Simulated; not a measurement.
Frontier orbitals of CH8BNSSi.

Cartesian coordinates in Å:
```
B -0.671 1.145 1.536
C -1.739 0.582 0.559
S -0.320 1.138 -0.496
Si 0.982 -0.606 -0.353
N 1.458 -1.256 -1.855
H -0.736 2.276 1.919
H 0.084 0.373 2.066
H -1.910 -0.485 0.447
H -2.604 1.178 0.279
H 0.179 -1.596 0.398
H 2.218 -0.168 0.329
H 0.801 -1.687 -2.484
H 2.258 -0.892 -2.346
```

The species carries charge 0 and has multiplicity 1. The bonds changed during the relaxation, so this is another structure than the one it started from. Geometry: relaxed with PBE0-D4/def2-TZVP. It is one conformer, not always the lowest. Basis def2-TZVPP.

Orbital energies of one run (eV). Highest occupied ones, from the top: -7.07, -7.45, -8.05, -8.26, -9.02, -9.54, -10.49, -10.93, -12.23, -13.25, -13.68, -14.54, -17.15, -21.79. Empty: -0.38, 0.22, 0.44, 0.83, 1.61, 1.98.

Problem. Which functional gave them?
A. r2SCANh
B. LC-ωPBE
C. ωB97X-V
D. r2SCAN0

Solution. A. HOMO energies: r2SCANh -7.07, ωB97X-V -9.88, LC-ωPBE -10.24, r2SCAN0 -7.75 eV.

LC-ωPBE has ω = 0.4 bohr⁻¹.

Wall-clock times of runs on this molecule (13 atoms): LC-wPBE/def2-TZVPP single point, 2.6 s; PBE0-D4/def2-TZVPP single point, 3.1 s; PBE0-D4/def2-TZVP relaxation, 37 s; PBE0-D4/def2-TZVP vibrational analysis, 2.6 min. They ran on 4 threads of Intel Xeon Platinum 8488C. The hosts were shared with other jobs. The program was a development build.
